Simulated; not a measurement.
Ionisation ladder of mendelevium, from Md22+ to Md43+. Each ion is in the ground configuration listed by NIST, and IE = E(next ion) - E(this ion). All-electron calculation, scalar-relativistic Kohn-Sham, r2SCAN, spin-polarised, spherical densities, finite nucleus; open shells are filled with parallel spins first (spin-orbit coupling, left out, can overturn this in heavy ions); meta-GGA in the generalised Kohn-Sham scheme; Fermi nuclear charge, rms radius 5.89 fm (estimated from 0.836 A^(1/3) + 0.57 fm). Program: a radial shooting solver on a logarithmic mesh with Libxc functionals.

Md22+: configuration [Xe] 4f14 5d10 6s1; E (hartree) -35450.1391; IE, Delta-SCF (eV) 490.33; -e(HOMO) (eV) 480.73; HOMO 6s up; <r> HOMO (bohr) 0.983; IE, NIST (eV) 486; kind theory; error (eV) +4.3
Md23+: configuration [Xe] 4f14 5d10; E (hartree) -35432.1200; IE, Delta-SCF (eV) 668.13; -e(HOMO) (eV) 652.50; HOMO 5d; <r> HOMO (bohr) 0.668; IE, NIST (eV) 659; kind theory; error (eV) +9.1
Md24+: configuration [Xe] 4f14 5d9; E (hartree) -35407.5669; IE, Delta-SCF (eV) 700.60; -e(HOMO) (eV) 684.85; HOMO 5d down; <r> HOMO (bohr) 0.662; IE, NIST (eV) 690; kind theory; error (eV) +10.6
Md25+: configuration [Xe] 4f14 5d8; E (hartree) -35381.8204; IE, Delta-SCF (eV) 733.35; -e(HOMO) (eV) 717.49; HOMO 5d down; <r> HOMO (bohr) 0.657; IE, NIST (eV) 723; kind theory; error (eV) +10.4
Md26+: configuration [Xe] 4f14 5d7; E (hartree) -35354.8702; IE, Delta-SCF (eV) 766.31; -e(HOMO) (eV) 750.40; HOMO 5d down; <r> HOMO (bohr) 0.651; IE, NIST (eV) 760; kind theory; error (eV) +6.3
Md27+: configuration [Xe] 4f14 5d6; E (hartree) -35326.7087; IE, Delta-SCF (eV) 799.21; -e(HOMO) (eV) 783.41; HOMO 5d down; <r> HOMO (bohr) 0.646; IE, NIST (eV) 794; kind theory; error (eV) +5.2
Md28+: configuration [Xe] 4f14 5d5; E (hartree) -35297.3383; IE, Delta-SCF (eV) 844.87; -e(HOMO) (eV) 828.34; HOMO 5d up; <r> HOMO (bohr) 0.641; IE, NIST (eV) 828; kind theory; error (eV) +16.9
Md29+: configuration [Xe] 4f14 5d4; E (hartree) -35266.2900; IE, Delta-SCF (eV) 879.35; -e(HOMO) (eV) 862.72; HOMO 5d up; <r> HOMO (bohr) 0.636; IE, NIST (eV) 885; kind theory; error (eV) -5.6
Md30+: configuration [Xe] 4f14 5d3; E (hartree) -35233.9743; IE, Delta-SCF (eV) 914.10; -e(HOMO) (eV) 897.36; HOMO 5d up; <r> HOMO (bohr) 0.631; IE, NIST (eV) 920; kind theory; error (eV) -5.9
Md31+: configuration [Xe] 4f14 5d2; E (hartree) -35200.3816; IE, Delta-SCF (eV) 949.06; -e(HOMO) (eV) 932.25; HOMO 5d up; <r> HOMO (bohr) 0.627; IE, NIST (eV) 958; kind theory; error (eV) -8.9
Md32+: configuration [Xe] 4f14 5d1; E (hartree) -35165.5043; IE, Delta-SCF (eV) 983.96; -e(HOMO) (eV) 967.26; HOMO 5d up; <r> HOMO (bohr) 0.622; IE, NIST (eV) 994; kind theory; error (eV) -10.0
Md33+: configuration [Xe] 4f14; E (hartree) -35129.3445; IE, Delta-SCF (eV) 1198.3; -e(HOMO) (eV) 1180.7; HOMO 5p; <r> HOMO (bohr) 0.575; IE, NIST (eV) 1160; kind theory; error (eV) +38.3
Md34+: configuration [Kr] 4d10 4f14 5s2 5p5; E (hartree) -35085.3080; IE, Delta-SCF (eV) 1235.3; -e(HOMO) (eV) 1218.0; HOMO 5p down; <r> HOMO (bohr) 0.572; IE, NIST (eV) 1210; kind theory; error (eV) +25.3
Md35+: configuration [Kr] 4d10 4f14 5s2 5p4; E (hartree) -35039.9115; IE, Delta-SCF (eV) 1271.6; -e(HOMO) (eV) 1254.7; HOMO 5p down; <r> HOMO (bohr) 0.569; IE, NIST (eV) 1250; kind theory; error (eV) +21.6
Md36+: configuration [Kr] 4d10 4f14 5s2 5p3; E (hartree) -34993.1811; IE, Delta-SCF (eV) 1322.7; -e(HOMO) (eV) 1304.7; HOMO 5p up; <r> HOMO (bohr) 0.565; IE, NIST (eV) 1290; kind theory; error (eV) +32.7
Md37+: configuration [Kr] 4d10 4f14 5s2 5p2; E (hartree) -34944.5718; IE, Delta-SCF (eV) 1360.7; -e(HOMO) (eV) 1342.9; HOMO 5p up; <r> HOMO (bohr) 0.562; IE, NIST (eV) 1430; kind theory; error (eV) -69.3
Md38+: configuration [Kr] 4d10 4f14 5s2 5p1; E (hartree) -34894.5684; IE, Delta-SCF (eV) 1397.8; -e(HOMO) (eV) 1380.5; HOMO 5p up; <r> HOMO (bohr) 0.559; IE, NIST (eV) 1480; kind theory; error (eV) -82.2
Md39+: configuration [Kr] 4d10 4f14 5s2; E (hartree) -34843.2003; IE, Delta-SCF (eV) 1632.0; -e(HOMO) (eV) 1613.4; HOMO 5s; <r> HOMO (bohr) 0.510; IE, NIST (eV) 1620; kind theory; error (eV) +12.0
Md40+: configuration [Kr] 4d10 4f14 5s1; E (hartree) -34783.2265; IE, Delta-SCF (eV) 1678.6; -e(HOMO) (eV) 1659.9; HOMO 5s up; <r> HOMO (bohr) 0.508; IE, NIST (eV) 1660; kind theory; error (eV) +18.6
Md41+: configuration [Kr] 4d10 4f14; E (hartree) -34721.5407; IE, Delta-SCF (eV) 2005.2; -e(HOMO) (eV) 1968.9; HOMO 4f; <r> HOMO (bohr) 0.286; IE, NIST (eV) 1840; kind theory; error (eV) +165.2
Md42+: configuration [Kr] 4d10 4f13; E (hartree) -34647.8495; IE, Delta-SCF (eV) 2080.3; -e(HOMO) (eV) 2043.5; HOMO 4f down; <r> HOMO (bohr) 0.283; IE, NIST (eV) 1930; kind theory; error (eV) +150.3
Md43+: configuration [Kr] 4d10 4f12; E (hartree) -34571.4013; IE, Delta-SCF (eV) 2156.2; -e(HOMO) (eV) 2119.0; HOMO 4f down; <r> HOMO (bohr) 0.281; IE, NIST (eV) 2020; kind theory; error (eV) +136.2

Reference values: NIST Atomic Spectra Database (exp. = measured, semi-emp. = semi-empirical, theory = theoretical value adopted there). The ionisation energy per charge of the ion left behind rises most, in proportion, at Md23+ ([Xe] 4f14 5d10), from 21.318 to 27.839 eV. Open shells are spherical and high-spin; term and fine-structure splittings are not resolved. Spin-orbit splitting is averaged out at the scalar-relativistic level.

Run times: 23 timed runs behind this needed 0.24 to 0.35 s of wall time each (median 0.32 s), on one thread (processor not recorded).
